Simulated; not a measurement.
Values are calculated unless marked as measured or tabulated.
Fractional charge and spin in the 7s shell of rutherfordium: the spin-up occupation runs from 0 to 1 and the spin-down occupation from 0 to 1; the fullest corner is Rf, [Rn] 5f14 6d(up 1, down 1) 7s(up 1, down 1). Level of theory: scalar-relativistic Kohn-Sham, PBE, spin-polarised, spherical densities, finite nucleus; Fermi nuclear charge, rms radius of each element as measured or else 0.836 A^(1/3) + 0.57 fm (a radial shooting solver on a logarithmic mesh with Libxc functionals). Energy (eV) minus the two flat planes that join the four corners (they meet along the diagonal where the two added fractions sum to one electron); zero is where a piecewise linear energy would lie.

\begin{tabular}{lrrrrr}
down \ up & 0 & 0.25 & 0.5 & 0.75 & 1 \\ \hline
0 & 0.000 & -0.609 & -0.807 & -0.602 & 0.000 \\
0.25 & -0.609 & -0.758 & -0.506 & 0.139 & -0.538 \\
0.5 & -0.807 & -0.506 & 0.186 & -0.449 & -0.710 \\
0.75 & -0.602 & 0.139 & -0.449 & -0.667 & -0.527 \\
1 & 0.000 & -0.538 & -0.710 & -0.527 & 0.000 \\
\end{tabular}

Corners above the fullest one (they belong to Rf+ and the next ion): (up 1, down 0) 8.606 eV, (up 0, down 1) 8.606 eV, (up 0, down 0) 24.041 eV. With half an added electron in each spin the energy lies 0.186 eV from the planes, and with half an added electron in spin up alone -0.807 eV. The planes are only a guide here: the flat-plane condition holds for ground states with one frontier orbital, while this shell lies below other occupied shells, so the corners above the fullest one are inner-hole states and not the ground states of those ions.

Time and hardware: 15 timed runs behind this took 0.53 to 0.89 s of wall time each (median 0.59 s), on one thread (processor not recorded).
